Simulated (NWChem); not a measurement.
|  | SMILES | formula | geometry optimised at |
|---|---|---|---|
| A | [O]=[Ba] | BaO | PBE0-D3(BJ)/def2-TZVP |
| B | [ZrH4] | ZrH4 | PBE0/def2-SVP |
| C | CCOC(=O)OC | C4H8O3 | PBE0/def2-SVP |
| D | [Cl][GeH]([Cl])[Cl] | GeHCl3 | PBE0/def2-SVP |

Q: Rank by dipole moment, lowest first, as NWChem gives it at r2SCAN0/def2-SVP; def2 core potentials past Kr. Flexible species stand in one conformer each, which need not be the lowest.

A: B (0.00 D), C (0.50 D), D (1.59 D), A (7.59 D)
